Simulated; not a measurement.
# One elementary step

Start structure (GaNH4Cl2, singlet), relaxed at PBE0-D4/def2-TZVP:

Ga1  (-0.282, 0.459, -0.679)
N2  (1.377, 0.363, 0.004)
Cl3  (-0.913, -0.894, -2.192)
Cl4  (-1.660, 1.918, 0.022)
H5  (-0.824, -1.365, 1.456)
H6  (-1.540, -1.385, 1.239)
H7  (2.092, -0.193, -0.433)
H8  (1.750, 1.096, 0.582)
(Å)

The step: GaNH₂Cl₂ ([NH2][Ga]([Cl])[Cl]) + H₂ → GaHCl₂ ([Cl][GaH][Cl]) + NH₃ (still joined by a long Ga–N bond); bonds formed: Ga1–H6, N2–H5; bonds broken: H5–H6; bonds weakened to dative contacts: Ga1–N2. Program: an electronic-structure code. Basis: def2-TZVPP and def2-QZVPP. Cores are frozen in the correlated methods. Filled d shells of the heavier atoms are correlated. The def2 sets are not built for correlating such inner shells, so the correlated values are less sure here. Extrapolation: Hartree–Fock as exp(−7.88 √X), correlation as X^−2.97. Energies below are by CCSD(T) at an estimated basis limit (MP2 extrapolated from triple and quadruple zeta, plus CCSD(T) − MP2 in triple zeta).

What are the electronic barrier and the energy of the step, from the start structure to the end structure? (An estimate is asked for; the value comes from the calculation.)

By the calculation: Barrier 105.6 kJ/mol; step energy -98.9 kJ/mol (downhill); reverse barrier, their difference, 204.6 kJ/mol. Barrier and step energy count from the start structure, the reverse barrier from the end structure.

The saddle point: One imaginary mode of 1316i cm⁻¹.
| pair | start (Å) | saddle (Å) | end (Å) |
| --- | --- | --- | --- |
| Ga1–H6 | 2.94 | 1.85 | 1.56 |
| N2–H5 | 3.15 | 1.43 | 1.01 |
| Ga1–N2 | 1.80 | 1.94 | 2.10 |
| H5–H6 | 0.75 | 0.99 | 3.06 |

Zero-point energy (harmonic, PBE0-D4): ZPE is 104.6 kJ/mol at the start and 111.0 kJ/mol at the saddle, so the barrier goes from 105.6 to 112.1 kJ/mol.

No T1 diagnostic of these runs exceeds 0.012.

Labels in which every atom is bracketed show which atoms are joined, not bond orders.

For scale, one of the runs: CCSD(T)/def2-TZVPP, 219 basis functions, launched by `dft run in.yaml --threads 4 --pin off --events-out ev --progress --plain --max-ram 9574MiB`. Hardware: 4 CPU threads of an AMD EPYC 9R45, shared host. Wall time 34 s; peak host memory 3.2 GiB.
